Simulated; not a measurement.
A set of 12 reactions (carbene extrusion), with CCSD(T)/CBS values in kJ/mol:

| reaction | ΔE |
| --- | --- |
| `C[Si]C(C)C` → `CC[Si]C` + `[CH2]` (triplet) | 432.3 |
| `CC[SiH]1CO1` → `C[SiH]1CO1` + `[CH2]` (triplet) | 423.5 |
| `CC(C)[SiH2]O` → `[CH2]` (triplet) + `CC[SiH2]O` | 432.9 |
| `[CH3][Sn]([NH2])([OH])[F]` → `[CH2]` (triplet) + `[NH2][SnH]([OH])[F]` | 481.0 |
| `C[Si]C(C)C` → `[CH2]` (triplet) + `CC(C)[SiH]` | 479.5 |
| `FCC(F)(F)C(F)(F)C(F)(F)F` → `FC(F)(F)C(F)(F)C(F)(F)F` + `[CH2]` (triplet) | 395.7 |
| `FCOC(F)Cl` → `[CH]F` + `OC(F)Cl` | 342.9 |
| `C[NH][GeH2][NH]C` → `[CH2]` (triplet) + `C[NH][GeH2][NH2]` | 397.5 |
| `C[C@@H](F)[C@H](F)Cl` → `CC(F)Cl` + `[CH]F` | 375.7 |
| `C/C=N/C[SiH3]` → `C=NC[SiH3]` + `[CH2]` (triplet) | 458.9 |
| `[F][AlH][CH2][GeH3]` → `[F][AlH][GeH3]` + `[CH2]` (triplet) | 451.3 |
| `CN[SiH](F)S` → `[CH2]` (triplet) + `N[SiH](F)S` | 390.2 |

Gas-phase electronic energies from the program, PBE0-D4/def2-TZVP geometries. CBS: MP2 limit from def2 TZ/QZ plus the TZ coupled-cluster correction, frozen cores. This one scheme is used for every species. DFT in def2-TZVPP. B3LYP here is the variant with VWN-RPA as its local correlation; programs differ in this. Triplets are unrestricted, without spin–orbit coupling. Elements past krypton have def2 core potentials. For Ge, Sn outer-core shells are correlated without core-valence functions, which leaves a few kJ/mol of doubt a bond. Scalar relativity is left out up to krypton. One conformer a species, not always the lowest.

**Question.** Give the mean, mean absolute and largest difference (level minus CCSD(T)/CBS, kJ/mol) for: PBE0-D4, B3LYP-D4, ωB97X-V, B2PLYP, r2SCAN, PBE0, B3LYP, HF/def2-TZVPP, SCS-MP2/def2-TZVPP, CCSD(T)/def2-TZVPP, HF/def2-QZVPP, MP2/def2-QZVPP, SCS-MP2/def2-QZVPP, MP2/CBS(def2). (Estimate.)

**Answer.** Computed: 
```csv
level,mean,mean absolute,largest
PBE0-D4,-0.5,8.1,22.4
B3LYP-D4,-6.9,7.0,-13.8
ωB97X-V,9.0,9.0,13.2
B2PLYP,-9.7,9.8,-13.3
r2SCAN,-19.5,25.8,-32.5
PBE0,-6.9,12.3,-19.3
B3LYP,-18.4,18.4,-25.0
HF/def2-TZVPP,-131.4,131.4,-158.1
SCS-MP2/def2-TZVPP,2.8,2.8,7.1
CCSD(T)/def2-TZVPP,-10.2,10.2,-13.8
HF/def2-QZVPP,-131.5,131.5,-158.2
MP2/def2-QZVPP,11.0,11.0,24.2
SCS-MP2/def2-QZVPP,9.6,9.6,15.0
MP2/CBS(def2),15.4,15.4,26.9
```

The largest T1 diagnostic in the set is 0.018, for `[CH]F` (customary mark 0.02).

CCSD(T)/CBS is a level of theory with its own doubt, and the functionals carry their triple-zeta basis error, so these figures describe this set and don't rank the functionals.

Wall-clock times of runs on species here (3 to 15 atoms): PBE0-D4/def2-TZVPP single point (25 runs), 0.5 to 14 s each on 2 to 4 threads, plus one NVIDIA H100 GPU for 3 of the runs; wB97X-V/def2-TZVPP single point (25 runs), 0.96 to 20 s each on 2 to 4 threads, plus one NVIDIA H100 GPU for 3 of the runs; PBE0-D4/def2-TZVP relaxation (25 runs), 2.4 to 68 s each on 2 to 4 threads, plus one NVIDIA H100 GPU for 3 of the runs; PBE0-D4/def2-TZVP vibrational analysis (24 runs), 1.9 s to 4.3 min each on 2 to 4 threads, plus one NVIDIA H100 GPU for 2 of the runs. They ran on various AMD EPYC, Arm Neoverse and Intel Xeon processors (where recorded). Some hosts and some GPUs were shared, and the program was a development build.
